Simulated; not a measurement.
Born–Oppenheimer molecular dynamics of C2H12BNSi2 (18 atoms, charge 0, multiplicity 1). It goes on from the last frame of an earlier run, with new velocities.

Computed with RKS PBE-D4/STO-3G.

```json
{
 "ensemble": "NVE (velocity Verlet)",
 "time step": "0.25 fs",
 "steps asked": "228",
 "starting velocities drawn for": "400 K",
 "seed": "486393"
}
```

First frame:

```xyz
18
Properties=species:S:1:pos:R:3
B 0.427 -0.866 -1.814
C 0.757 -1.065 -0.344
Si 2.627 -0.921 -0.145
Si -0.068 0.344 0.624
N -1.826 0.252 0.410
C -2.558 1.463 0.941
H 0.574 0.227 -2.259
H -0.011 -1.706 -2.484
H 0.443 -2.014 0.118
H 3.151 -0.253 -1.322
H 3.051 -2.308 0.092
H 2.866 -0.167 1.038
H 0.595 1.623 0.243
H 0.115 0.323 2.101
H -2.149 0.262 -0.609
H -2.276 2.390 0.518
H -2.316 1.589 1.988
H -3.639 1.324 0.991
```

Task: What does the run give?

Result: All steps were run.

```
steps done                                               : 228
time covered                                             : 57 fs
mean temperature over the second half                    : 308 K
spread of the potential energy over the second half      : 6.8 meV per atom
mean potential energy of the second half above the start : 10.6 meV per atom
```

The conserved energy stayed within 0.051 meV per atom of its start (net change -0.0042 meV per atom), so the integration is sound. A run of 0.057 ps of so small a system gives no equilibrium averages. Limits of this set-up: minimal basis.

Task: What happens to the structure?

Result: The same pairs are bonded in the first frame and the last. Pairs count as bonded within 1.25 times the sum of covalent radii (0.12 Å more for H–H). The details hang on the random start.

Task: How do temperature and energy run in time?

Result: 
```tsv
time (fs)	T (K)	potential energy less start (eV)	conserved less start (meV/atom)
0.0	400	0.000	0.00
2.8	404	-0.008	-0.01
5.5	246	0.320	0.02
8.2	224	0.364	0.01
11.0	283	0.243	0.02
13.8	418	-0.037	-0.02
16.5	288	0.231	0.03
19.2	311	0.184	0.00
22.0	288	0.232	0.03
24.8	347	0.110	0.00
27.5	276	0.257	0.02
30.2	292	0.224	-0.01
33.0	282	0.245	0.02
35.8	310	0.187	0.00
38.5	252	0.306	0.03
41.2	395	0.009	-0.03
44.0	356	0.092	0.00
46.8	328	0.149	0.01
49.5	208	0.398	0.03
52.2	294	0.219	-0.03
55.0	356	0.091	-0.02
```

The run took 9.9 min on 1 thread of Arm Neoverse V2, with other jobs on the host, peak memory 0.092 GiB.
